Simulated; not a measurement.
Question: The mean radii <r> (bohr) of the occupied orbitals of an atom or ion are listed with their occupations. Method: Dirac Kohn-Sham, relativistic LDA (MacDonald-Vosko exchange, VWN5 correlation), spin-unpolarised, spherical densities, finite nucleus; Fermi nuclear charge, rms radius of each element as measured or else 0.836 A^(1/3) + 0.57 fm; computed with a radial shooting solver on a logarithmic mesh with Libxc functionals.

orbital  occ.      <r>
1s1/2       2  0.01309
2s1/2       2  0.05366
2p1/2       2  0.04324
2p3/2       4  0.05355
3s1/2       2   0.1331
3p1/2       2   0.1238
3p3/2       4   0.1396

Name the element and its charge. Open shells, if any, fill j = l - 1/2 first.

Answer: Z = 95, americium, charge +77: Am77+ in [Ar]. The 1s radius gives Z: for a bare nucleus <r> = (2 gamma + 1)/(2Z) with gamma = sqrt(1 - (Z/c)^2), 0.01285 bohr for Z = 95, and screening makes it slightly larger (0.01309 here). The occupations add up to 18, and the charge is Z minus that.

The calculation behind this took 0.06 s on one thread (processor not recorded).
